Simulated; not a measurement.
Reactions of `OC(F)[SiH2][SiH3]`.

Computed with an electronic-structure code on PBE0-D4/def2-TZVP structures; ΔE is electronic, products minus reactants. CBS: MP2 limit from def2 TZ/QZ plus the TZ coupled-cluster correction, frozen cores. This one scheme is used for every species, atoms too. Functionals use def2-TZVPP. B3LYP here is the variant with VWN-RPA as its local correlation; programs differ in this. Open shells (•) are unrestricted, without spin–orbit coupling. Spin–orbit coupling would lower the free atoms: a little for C, F, O, Si. Elements past krypton have def2 core potentials. Bonds to I are less sure, by a few kJ/mol each and by 10 to 20 or more in all where they break to atoms, as the def2 sets lack core-valence functions. One conformer a species, not always the lowest.

```tsv
reaction	r2SCAN-D4 (kJ/mol)	ωB97M-V (kJ/mol)	HF/CBS(def2) (kJ/mol)	B3LYP-D4 (kJ/mol)	CCSD(T)/CBS(def2) (kJ/mol)
`OC(F)[SiH2][SiH3]` → C• + F• + 7 H• + O• + 2 Si•	3953	3955	2857	3940	3954
`OC(F)[SiH2][SiH3]` → `OC(F)[SiH3]` + `[SiH2]`	263	230	210	235	238
`OC(F)[SiH2][SiH3]` + HI → `[SiH3][SiH2]I` + `OCF`	-116	-113	-131	-114	-122
`OC(F)[SiH2][SiH3]` + `C[O][AlH][SH]` → `C[O][AlH][S][SiH3]` + `OC(F)[SiH3]`	-55	-61	-67	-57	-59
`OC(F)[SiH2][SiH3]` + H–F → `FC(F)[SiH2][SiH3]` + H₂O	1	3	-4	2	7
`OC(F)[SiH2][SiH3]` + H₂ → `OC(F)[SiH3]` + SiH₄	-12	-23	-52	-19	-18
`OC(F)[SiH2][SiH3]` → `FC[SiH2]O[SiH3]`	-235	-246	-286	-245	-250
`OC(F)[SiH2][SiH3]` + `N=C=C(O)F` → `OC(F)[SiH3]` + `OC(F)=C=N[SiH3]`	-41	-49	-70	-48	-47
`OC(F)[SiH2][SiH3]` → `C[SiH2]O[SiH2]F`	-508	-516	-562	-509	-527
`OC(F)[SiH2][SiH3]` + `OCC=S` → `[SiH3][SiH2]CC=S` + `OC(O)F`	-87	-87	-92	-82	-88
```

Largest T1 diagnostic: 0.016, for `[SiH3][SiH2]CC=S`.

Wall times of runs on species here (2 to 13 atoms): PBE0-D4/def2-TZVPP single point (20 runs), 0.05 to 6.5 s each; B97M-V/def2-TZVPP single point (14 runs), 0.15 to 17 s each; PBE0-D4/def2-TZVP relaxation (20 runs), 0.15 s to 4 min each; CCSD(T)/def2-TZVPP single point (20 runs), 0.1 s to 6.1 min each. They ran on 2 to 4 threads of various Arm Neoverse processors (where recorded). Some hosts were shared, so the times are rough. The program was a development build.
